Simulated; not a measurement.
Two members of one family (Series Sivinyl3X), computed with an electronic-structure code in the gas phase. Binding counts from free atoms in the multiplicity of their measured ground term, without zero-point energy. A dash marks a value that wasn't run or was left out as unsound. The structures are stationary points that may keep the symmetry of their start.

First: Si(vinyl)3(NEt2) (singlet, charge 0, r2SCAN-D4/def2-SVP geometry).

```xyz
31

Si    0.2602    0.3568   -0.8452
C     0.1114    2.2185   -1.0085
C     1.0933    3.0120   -1.4654
H    -0.8544    2.6908   -0.7698
H     2.0783    2.6125   -1.7370
H     0.9622    4.0941   -1.5881
C     2.0222   -0.1736   -1.2075
C     2.3598   -1.1723   -2.0401
H     2.8360    0.3303   -0.6610
H     1.6012   -1.7306   -2.6048
H     3.3994   -1.4890   -2.1912
C    -0.8771   -0.4589   -2.1006
C    -2.0201   -1.0754   -1.7607
H    -0.6242   -0.3994   -3.1712
H    -2.3240   -1.1620   -0.7085
H    -2.6960   -1.5193   -2.5026
N    -0.1964   -0.0959    0.7749
C    -0.0497   -1.4838    1.2019
C     1.1747   -1.7334    2.0792
C    -0.7495    0.8185    1.7634
C    -2.2769    0.8232    1.8095
H     0.0127   -2.1246    0.3042
H    -0.9646   -1.8126    1.7344
H     2.0974   -1.4918    1.5290
H     1.1523   -1.1150    2.9912
H     1.2264   -2.7889    2.3942
H    -0.3508    0.5617    2.7644
H    -0.3843    1.8396    1.5575
H    -2.6951    1.1592    0.8462
H    -2.6739   -0.1847    2.0113
H    -2.6506    1.4941    2.6007
```

```tsv
level	HOMO (eV)	LUMO (eV)	gap (eV)	vertical triplet (eV)	binding per atom (eV)
PBE-D4/def2-SVP	-4.66	-1.48	3.17	–	4.37
PBE-D4/def2-TZVP	-4.79	-1.66	3.13	3.84	4.33
r2SCAN-D4/def2-TZVP	-5.01	-1.47	3.54	3.83	4.25
B3LYP-D4/6-31G	-5.39	-0.38	5.02	–	4.15
PBE0-D4/def2-SVP	-5.97	-0.51	5.46	–	4.31
```

Second: Si(vinyl)3(NiPr2) (singlet, charge 0, r2SCAN-D4/def2-SVP geometry).

Cartesian coordinates in Å:
```
Si 0.437 0.093 -0.950
C -0.789 -0.406 -2.285
C -0.999 0.321 -3.394
H -1.336 -1.357 -2.199
H -0.480 1.272 -3.566
H -1.690 -0.004 -4.183
C 1.075 1.820 -1.328
C 2.263 2.075 -1.899
H 0.423 2.675 -1.090
H 2.957 1.266 -2.162
H 2.598 3.095 -2.130
C 1.894 -1.098 -1.030
C 2.077 -2.020 -1.990
H 2.643 -1.051 -0.223
H 1.376 -2.121 -2.828
H 2.932 -2.708 -1.989
N -0.289 0.139 0.642
C 0.444 0.862 1.694
C -0.427 1.921 2.379
C 1.109 -0.069 2.715
C -1.409 -0.702 1.087
C -2.748 -0.231 0.514
C -1.164 -2.193 0.835
H 1.259 1.405 1.180
H -1.269 1.461 2.923
H 0.161 2.500 3.110
H -0.843 2.617 1.635
H 0.362 -0.634 3.298
H 1.765 -0.798 2.212
H 1.717 0.506 3.432
H -1.476 -0.578 2.184
H -2.768 -0.324 -0.583
H -2.921 0.827 0.760
H -3.585 -0.825 0.921
H -1.988 -2.804 1.240
H -1.086 -2.415 -0.241
H -0.224 -2.519 1.307
```

Estimate the same table for the second.


```
              level  HOMO (eV)  LUMO (eV)  gap (eV)  vertical triplet (eV)  binding per atom (eV)
    PBE-D4/def2-SVP      -4.59      -1.22      3.37                      –                   4.37
   PBE-D4/def2-TZVP      -4.72      -1.43      3.29                   3.92                   4.34
r2SCAN-D4/def2-TZVP      -4.95      -1.22      3.72                   3.83                   4.25
     B3LYP-D4/6-31G      -5.32      -0.11      5.21                      –                   4.16
   PBE0-D4/def2-SVP      -5.90      -0.21      5.69                      –                   4.32
```

Wall times with 31 to 37 atoms in the input: B3LYP-D4/6-31G single point (2 runs), 4.1 to 4.3 s each; PBE-D4/def2-SVP single point (2 runs), 2.8 to 7.5 s each; PBE0-D4/def2-SVP single point (2 runs), 5 to 7 s each; r2SCAN-D4/def2-TZVP single point (4 runs), 4.6 to 11 s each; PBE0-D4/def2-TZVP single point (2 runs), 3.9 to 13 s each; PBE-D4/def2-TZVP single point (6 runs), 3.5 to 12 s each; r2SCAN-D4/def2-SVP relaxation (2 runs), 94 s to 2.6 min each. They ran on one NVIDIA H100 GPU, with 2 threads of AMD EPYC 7R13. Launch command of the longest: `dft run in.yaml --threads 2 --pin off --events-out ev --progress --plain --max-ram 20480MiB --backend cuda --devices 0, --max-vram 18GiB`. The times give a sense of scale, and aren't a controlled comparison. The hosts and some GPUs were shared, so the times are rough. The program was a development build.
